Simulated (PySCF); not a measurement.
C4H3O, doublet, at a GFN2-xTB geometry. Base run: DF-SVWN5/STO-3G in PySCF.

The PySCF input:
```python
from pyscf import gto, scf, dft

mol = gto.Mole()
mol.atom = '''
    O    -0.00407297    0.07202035    1.17779240
    C     0.01523432    1.11149462    0.36439717
    C    -0.01720427   -1.02440881    0.38574577
    C     0.01590251    0.77672463   -0.94435828
    C    -0.00581900   -0.65162965   -0.92354072
    H    -0.03380726   -1.98146239    0.86699691
    H     0.02937772    1.41963845   -1.79726451
    H    -0.01166803   -1.28742368   -1.78553519
'''
mol.basis = 'sto-3g'
mol.spin = 1
mol.verbose = 4
mol.build()

mf = dft.UKS(mol)
mf.xc = 'lda,vwn'
mf = mf.density_fit(auxbasis='def2-universal-jkfit')
mf.kernel()
```

Each row names what was changed in the base input (with any setting that the change needs).

```
change              basis functions      E (Eh)  HOMO (eV)  dipole (D)  core-seconds (rough)
------------------  ---------------  ----------  ---------  ----------  --------------------
base                             28  -224.43918      -3.51        0.63                     4
basis = LANL2DZ                  51  -227.32867      -5.92        1.78                     8
basis = 3-21G                    51  -226.11365      -5.64        1.43                     7
basis = pc-1                     85  -227.33877      -5.90        1.39                    10
basis = def2-SVP                 85  -227.21392      -5.74        1.28                     9
basis = 6-31+G*                  96  -227.37335      -5.79        1.46                    10
basis = 6-311G**                108  -227.43720      -5.76        1.35                    10
basis = def2-SVPD               127  -227.22872      -5.90        1.37                    10
basis = 6-311++G**              131  -227.44131      -5.89        1.46                    20
basis = pc-2                    192  -227.47452      -5.87        1.38                    20
basis = pcseg-2                 192  -227.46787      -5.87        1.38                    30
basis = cc-pVTZ                 192  -227.46680      -5.80        1.33                    30
basis = def2-TZVPD              215  -227.47167      -5.86        1.36                    30
```

Totals compare only among sets that treat the same electrons; sets with core potentials leave the core out.

Open shells are given as the SCF converged; they aren't shown to be the lowest states, and a large step between rows can be another state.
